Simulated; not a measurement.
`Cc1cc(-c2sc(-c3sc(N(C)C)cc3C)cc2C)sc1C#N`. The state is a singlet with charge 0. Geometry r2SCAN-D4/def2-SVP; atoms count from 1.

```tsv
atom	x (Å)	y (Å)	z (Å)
C1	3.9652	0.3153	5.4109
C2	2.7833	-0.3916	4.8260
C3	2.2125	-0.0985	3.5681
C4	1.1143	-0.8898	3.2266
C5	0.3394	-0.8314	2.0191
S6	0.8033	0.3259	0.7873
C7	-0.4950	-0.1610	-0.2756
C8	-0.7051	0.4258	-1.5659
S9	-1.9912	-0.2348	-2.5742
C10	-1.6530	0.9007	-3.8571
N11	-2.4080	0.9077	-4.9973
C12	-1.9631	1.7479	-6.0893
C13	-3.2801	-0.2110	-5.2815
C14	-0.5842	1.7243	-3.5183
C15	-0.0529	1.4679	-2.2277
C16	1.0970	2.2452	-1.6624
C17	-1.2327	-1.1786	0.3281
C18	-0.7795	-1.5666	1.6083
C19	-1.4428	-2.6410	2.4145
S20	0.7817	-2.0363	4.5031
C21	2.1082	-1.4336	5.4639
C22	2.3936	-1.9928	6.7241
N23	2.6376	-2.4530	7.7716
H24	4.8535	0.1876	4.7710
H25	3.7745	1.3976	5.4910
H26	4.2065	-0.0674	6.4124
H27	2.5936	0.6858	2.9094
H28	-1.0028	1.4071	-6.5258
H29	-1.8323	2.7856	-5.7426
H30	-2.7281	1.7488	-6.8771
H31	-3.9381	0.0459	-6.1224
H32	-2.7250	-1.1367	-5.5339
H33	-3.9191	-0.4236	-4.4087
H34	-0.1844	2.4949	-4.1779
H35	1.9710	1.5998	-1.4708
H36	1.4076	3.0366	-2.3594
H37	0.8356	2.7214	-0.7026
H38	-2.0995	-1.6373	-0.1541
H39	-0.7569	-3.4801	2.6201
H40	-2.3141	-3.0424	1.8781
H41	-1.7906	-2.2644	3.3910
```

Single mean-field runs in def2-TZVP are fitted with def2-universal-jkfit.

(1) Estimate the Mulliken populations of the heavy atoms from the PBE0/def2-TZVP orbitals of the program.

(2) And the Mayer bond orders between heavy atoms (over 0.3)?

Results:

(1) 
```
atom  charge (e)
  C1       -0.42
  C2        0.02
  C3       -0.25
  C4        0.09
  C5        0.06
  S6       -0.07
  C7        0.14
  C8       -0.03
  S9       -0.06
 C10        0.11
 N11       -0.05
 C12       -0.32
 C13       -0.31
 C14       -0.29
 C15        0.03
 C16       -0.41
 C17       -0.23
 C18        0.05
 C19       -0.42
 S20        0.02
 C21        0.17
 C22       -0.32
 N23       -0.02
```
Mulliken values depend strongly on the basis.

(2) C1–C2 0.96 (1.50 Å); C2–C3 1.30 (1.41 Å); C2–C21 1.49 (1.40 Å); C3–C4 1.42 (1.40 Å); C4–C5 1.03 (1.44 Å); C4–S20 1.28 (1.75 Å); C5–S6 1.27 (1.75 Å); C5–C18 1.35 (1.40 Å); S6–C7 1.24 (1.75 Å); C7–C8 1.00 (1.43 Å); C7–C17 1.39 (1.39 Å); C8–S9 1.23 (1.76 Å); C8–C15 1.39 (1.40 Å); S9–C10 1.20 (1.75 Å); C10–N11 1.22 (1.37 Å); C10–C14 1.47 (1.39 Å); N11–C12 0.97 (1.45 Å); N11–C13 0.98 (1.45 Å); C14–C15 1.33 (1.42 Å); C15–C16 0.93 (1.50 Å); C17–C18 1.34 (1.41 Å); C18–C19 0.94 (1.50 Å); S20–C21 1.21 (1.75 Å); C21–C22 0.95 (1.41 Å); C22–N23 3.04 (1.17 Å).
